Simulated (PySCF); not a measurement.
Order these species by their calculated properties.

Species are written as SMILES; each is one conformer at its optimised geometry, gas phase, non-relativistic unless stated; the electronic structure was computed with PySCF and density fitting.

The conformers computed, where there is a choice (atom-mapped SMILES and torsion angles):
- `[CH3:1][C@@:2]1([O:3][CH:4]([F:5])[F:6])[CH2:7][O:8]1`: C1–C2–O3–C4 -88°, C2–O3–C4–F5 -157°
- `[CH3:1][C@@H:2]([N:3]([SiH3:4])[SiH3:5])[Si+:6]([CH3:7])[CH3:8]`: C1–C2–N3–Si4 70°, C1–C2–Si6–C7 7°
- `[CH3:1][NH:2][SiH2:3][S:4][CH2:5][CH:6]([CH3:7])[CH3:8]`: C1–N2–Si3–S4 180°, N2–Si3–S4–C5 66°, Si3–S4–C5–C6 -177°, S4–C5–C6–C7 -61°
- `[CH:1]#[C:2][P:3]([CH:4]=[CH2:5])[CH2:6][PH2+:7][CH3:8]`: C2–P3–C4–C5 -28°, C2–P3–C6–P7 57°, P3–C6–P7–C8 154°
- `[CH3:1][C:2]([CH3:3])([SiH2:4][NH2:5])[S:6][CH2:7][C:8]#[N:9]`: C1–C2–Si4–N5 176°, C1–C2–S6–C7 -68°, C2–S6–C7–C8 -89°, H–N5–Si4–C2 -48°, H–N5–Si4–C2 176°
- `[CH3:1][CH:2]([CH3:3])[CH2:4][N:5]([CH3:6])[SiH2:7][SH:8]`: C1–C2–C4–N5 -175°, C2–C4–N5–C6 -100°, C4–N5–Si7–S8 27°, H–S8–Si7–N5 170°
- `[F:1][CH2:2][Si@@H:3]1[CH2:4][C@@H:5]([CH:6]([F:7])[F:8])[NH:9]1`: F1–C2–Si3–C4 -166°, C4–C5–C6–F7 49°
- `[CH3:1][C:2]([CH3:3])([CH2:4][NH2:5])[CH2:6][S:7][SiH3:8]`: C1–C2–C4–N5 -57°, C1–C2–C6–S7 180°, C2–C6–S7–Si8 -178°, H–N5–C4–C2 172°, H–N5–C4–C2 -70°
- `[CH3:1][S@:2](=[O:3])[CH2:4][S:5](=[O:6])(=[O:7])[O-:8]`: C1–S2–C4–S5 -70°, S2–C4–S5–O6 -19°

(1) Rank by HOMO energy, highest first (PBE0/pcSseg-1 at GFN2-xTB geometries).
A. `CN[SiH2]SCC(C)C`
B. `C[C@@H](N([SiH3])[SiH3])[Si+](C)C`
C. `C#CP(C=C)C[PH2+]C`
D. `C[C@@]1(OC(F)F)CO1`

(2) Rank by dipole moment, highest first (PBE0/pcSseg-1 at GFN2-xTB geometries).
A. `C[C@@]1(OC(F)F)CO1` (C4H6F2O2)
B. `CC(C)(CN)CS[SiH3]` (C5H15NSSi)
C. `CC(C)CN(C)[SiH2]S` (C5H15NSSi)
D. `CC(C)([SiH2]N)SCC#N` (C5H12N2SSi)
E. `FPF` (F2HP)
F. `FC[Si@@H]1C[C@@H](C(F)F)N1` (C4H8F3NSi)

(3) By how much do the two ends of that ranking differ?

(4) Rank by smallest rotational constant, lowest first (GFN2-xTB).
A. `FC[Si@@H]1C[C@@H](C(F)F)N1` (C4H8F3NSi)
B. `CC(C)([SiH2]N)SCC#N` (C5H12N2SSi)
C. `N[O]` (H2NO) [radical]
D. `C[S@](=O)CS(=O)(=O)[O-]` ([C2H5O4S2]-)

(5) Give the two extremes of that set in cm⁻¹.

(6) Rank by HOMO–LUMO gap, lowest first (PBE0/pcSseg-1 at GFN2-xTB geometries).
A. `CC(C)CN(C)[SiH2]S` (C5H15NSSi)
B. `C[C@@]1(OC(F)F)CO1` (C4H6F2O2)
C. `CN[SiH2]SCC(C)C` (C5H15NSSi)
D. `C[C@@H](N([SiH3])[SiH3])[Si+](C)C` ([C4H16NSi3]+)
E. `CC(C)([SiH2]N)SCC#N` (C5H12N2SSi)
F. `FPF` (F2HP)
G. `[C@@H]1(C(F)F)C[Si@@H](CF)N1` (C4H8F3NSi)

Results:

(1) A (-6.66 eV), D (-8.70 eV), C (-10.76 eV), B (-10.87 eV).

(2) A (2.98 D), D (2.80 D), F (2.17 D), E (1.93 D), C (1.62 D), B (0.42 D).

(3) By 2.56 D, between `C[C@@]1(OC(F)F)CO1` and `CC(C)(CN)CS[SiH3]`.

(4) A (0.611 GHz), B (0.786 GHz), D (0.991 GHz), C (30.996 GHz).

(5) `FC[Si@@H]1C[C@@H](C(F)F)N1`: 0.0204 cm⁻¹; `N[O]` (H2NO) [doublet state]: 1.0339 cm⁻¹.

(6) D (3.86 eV), E (6.73 eV), A (6.87 eV), C (7.24 eV), G (7.34 eV), F (7.58 eV), B (10.26 eV).

Timing: 11 timed runs behind this (inputs of 4 to 24 atoms) needed 3.4 s to 2 min of wall time each (median 58 s), on one thread of various Arm Neoverse and Intel Xeon processors (where recorded). Some hosts were shared with other jobs.
